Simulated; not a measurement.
Nudged elastic band run: ClGeH$_{4}$O

Input:

```yaml
crystal:
  periodic: [false, false, false]
  atoms:
    - { symbol: Ge, position_ang: [-0.002719, -0.057801, -0.192365] }
    - { symbol: Cl, position_ang: [-0.1231, 0.03654, 1.987293] }
    - { symbol: H, position_ang: [1.469329, 0.09196, -0.622362] }
    - { symbol: O, position_ang: [-0.823857, 1.364298, -0.902864] }
    - { symbol: H, position_ang: [-1.770495, 1.380063, -0.666231] }
    - { symbol: H, position_ang: [-0.691642, -1.385128, -0.603907] }
    - { symbol: H, position_ang: [0.048884, -0.036831, 5.176836] }
magnetization:
  spin_polarized: true
  initial_magnetization: 1
basis:
  gaussian: { orbitals: def2-SVP }
hamiltonian:
  xc: pbe
  dispersion: d4
neb:
  order_check: false
  images: 5
  f_tol: 0.05
  max_iterations: 60
  final_atoms:
    - { symbol: Ge, position_ang: [-0.00363532, -0.04213194, -0.24275595] }
    - { symbol: Cl, position_ang: [-0.04165313, 0.02789332, 3.26609703] }
    - { symbol: H, position_ang: [1.44995668, 0.06882053, -0.81088519] }
    - { symbol: O, position_ang: [-0.8240574, 1.39998623, -0.97761326] }
    - { symbol: H, position_ang: [-1.79020275, 1.33802509, -0.85059458] }
    - { symbol: H, position_ang: [-0.70326312, -1.35517324, -0.77337121] }
    - { symbol: H, position_ang: [0.01925503, -0.04431899, 4.56552315] }
  initial_path:
    images:
      - { positions_ang: [[-0.002719, -0.057801, -0.192365], [-0.1231, 0.03654, 1.987293], [1.469329, 0.09196, -0.622362], [-0.823857, 1.364298, -0.902864], [-1.770495, 1.380063, -0.666231], [-0.691642, -1.385128, -0.603907], [0.048884, -0.036831, 5.176836]] }
      - { positions_ang: [[-0.00145102, -0.03868952, -0.12802696], [-0.08317229, 0.02489067, 2.14841011], [1.46742018, 0.06106261, -0.58588976], [-0.82647929, 1.3906146, -0.79905581], [-1.77669679, 1.32412688, -0.7159385], [-0.70371246, -1.34534485, -0.57453679], [0.03049167, -0.02355938, 4.8314377]] }
      - { positions_ang: [[-0.00018304, -0.01957805, -0.06368892], [-0.04324457, 0.01324135, 2.30952723], [1.46551136, 0.03016522, -0.54941753], [-0.82910159, 1.41693119, -0.69524762], [-1.78289858, 1.26819076, -0.76564599], [-0.71578293, -1.30556171, -0.54516658], [0.01209935, -0.01028776, 4.48603941]] }
      - { positions_ang: [[0.00108494, -0.00046657, 0.00064912], [-0.00331686, 0.00159202, 2.47064434], [1.46360254, -0.00073217, -0.51294529], [-0.83172388, 1.44324779, -0.59143942], [-1.78910037, 1.21225464, -0.81535349], [-0.72785339, -1.26577856, -0.51579637], [-0.00629298, 0.00298386, 4.14064111]] }
      - { positions_ang: [[-0.00048848, -0.01435503, -0.0804859], [-0.01609562, 0.01035912, 2.73579524], [1.45905392, 0.02245207, -0.61225859], [-0.82916839, 1.42882727, -0.72016404], [-1.78946783, 1.25417812, -0.82710052], [-0.71965663, -1.29557679, -0.60165465], [0.00222303, -0.01278376, 4.28226846]] }
      - { positions_ang: [[-0.0020619, -0.02824349, -0.16162093], [-0.02887437, 0.01912622, 3.00094613], [1.4545053, 0.0456363, -0.71157189], [-0.82661289, 1.41440675, -0.84888865], [-1.78983529, 1.2961016, -0.83884755], [-0.71145988, -1.32537502, -0.68751293], [0.01073903, -0.02855137, 4.4238958]] }
      - { positions_ang: [[-0.00363532, -0.04213194, -0.24275595], [-0.04165313, 0.02789332, 3.26609703], [1.44995668, 0.06882053, -0.81088519], [-0.8240574, 1.39998623, -0.97761326], [-1.79020275, 1.33802509, -0.85059458], [-0.70326312, -1.35517324, -0.77337121], [0.01925503, -0.04431899, 4.56552315]] }
```

Command:

```bash
$ dft run input.yaml --threads 2 --pin off --max-ram 3072MiB --backend cpu --events-out ev --progress --plain --runs-dir out
```

Output, in part (warnings, iteration lines, the closing report on the highest movable image, with atoms numbered from 0):

```
NEB end point (image 0): max|allowed force component| = 1.973e-2 eV/Å (the criterion of neb.relax_end_points is 1.000e-2)
NEB end point (image 6): max|allowed force component| = 1.897e-2 eV/Å (the criterion of neb.relax_end_points is 1.000e-2)
NEB iter   1: max|band force component| = 2.438e0 eV/Å  barrier→ = 0.3961 eV  barrier← = 0.5756 eV  Δτ_max = 0.2000 Å  (202 SCF iters)
NEB iter   2: max|band force component| = 1.326e0 eV/Å  barrier→ = 0.3132 eV  barrier← = 0.4927 eV  Δτ_max = 0.1939 Å  (154 SCF iters)
NEB iter   3: max|band force component| = 3.165e0 eV/Å  barrier→ = 0.2942 eV  barrier← = 0.4737 eV  Δτ_max = 0.0906 Å  (150 SCF iters)
NEB iter   4: max|band force component| = 7.717e-1 eV/Å  barrier→ = 0.2826 eV  barrier← = 0.4621 eV  Δτ_max = 0.0208 Å  (139 SCF iters)
NEB iter   5: max|band force component| = 3.022e-1 eV/Å  barrier→ = 0.2793 eV  barrier← = 0.4588 eV  CI = image 3  Δτ_max = 0.0448 Å  (137 SCF iters)
NEB iter   6: max|band force component| = 6.465e-2 eV/Å  barrier→ = 0.2784 eV  barrier← = 0.4580 eV  CI = image 3  Δτ_max = 0.0273 Å  (133 SCF iters)
NEB iter   7: max|band force component| = 4.705e-2 eV/Å  barrier→ = 0.2782 eV  barrier← = 0.4577 eV  CI = image 3  Δτ_max = 0.0000 Å  (276 SCF iters)
Total energy: -71123.07202717 eV, -2613.7246880487 hartree
Atom 0 at     0.012998    -0.060099    -0.011278 Å, force     0.001942     0.009349    -0.012262 eV/Å
Atom 1 at    -0.070016     0.015511     2.344275 Å, force     0.000949     0.002111     0.004558 eV/Å
Atom 2 at     1.481818     0.074465    -0.481183 Å, force     0.001992     0.002273     0.001109 eV/Å
Atom 3 at    -0.809279     1.371502    -0.717474 Å, force    -0.014602    -0.021783     0.014349 eV/Å
Atom 4 at    -1.765784     1.356340    -0.521859 Å, force     0.012682     0.011527    -0.010484 eV/Å
Atom 5 at    -0.685866    -1.387070    -0.441170 Å, force    -0.003019    -0.000941     0.001982 eV/Å
Atom 6 at    -0.057471     0.022452     4.005089 Å, force     0.000057    -0.002537     0.000748 eV/Å
Dipole moment:    -0.196031    -0.164140    -0.205366 e Å
```

The forces met the threshold. A vibrational analysis at the climbing image gives one clearly imaginary mode, 584i cm⁻¹: a first-order saddle point.

Final band (atoms are numbered from 1 in the order of the input):

```json
{"image": "0", "path coordinate (Å)": "0.00", "energy (kJ/mol)": "0.0", "Ge1–Cl2 (Å)": "2.19", "Cl2–H7 (Å)": "3.20"}
{"image": "1", "path coordinate (Å)": "0.44", "energy (kJ/mol)": "0.9", "Ge1–Cl2 (Å)": "2.18", "Cl2–H7 (Å)": "2.74"}
{"image": "2", "path coordinate (Å)": "0.89", "energy (kJ/mol)": "7.2", "Ge1–Cl2 (Å)": "2.19", "Cl2–H7 (Å)": "2.26"}
{"image": "3", "path coordinate (Å)": "1.33", "energy (kJ/mol)": "26.8", "Ge1–Cl2 (Å)": "2.36", "Cl2–H7 (Å)": "1.66"}
{"image": "4", "path coordinate (Å)": "1.78", "energy (kJ/mol)": "-5.3", "Ge1–Cl2 (Å)": "2.84", "Cl2–H7 (Å)": "1.33"}
{"image": "5", "path coordinate (Å)": "2.24", "energy (kJ/mol)": "-15.7", "Ge1–Cl2 (Å)": "3.20", "Cl2–H7 (Å)": "1.31"}
{"image": "6", "path coordinate (Å)": "2.70", "energy (kJ/mol)": "-17.3", "Ge1–Cl2 (Å)": "3.51", "Cl2–H7 (Å)": "1.30"}
```

Run time: 81 s on 2 threads of Arm Neoverse V1, on a shared host, peak memory 0.15 GiB.
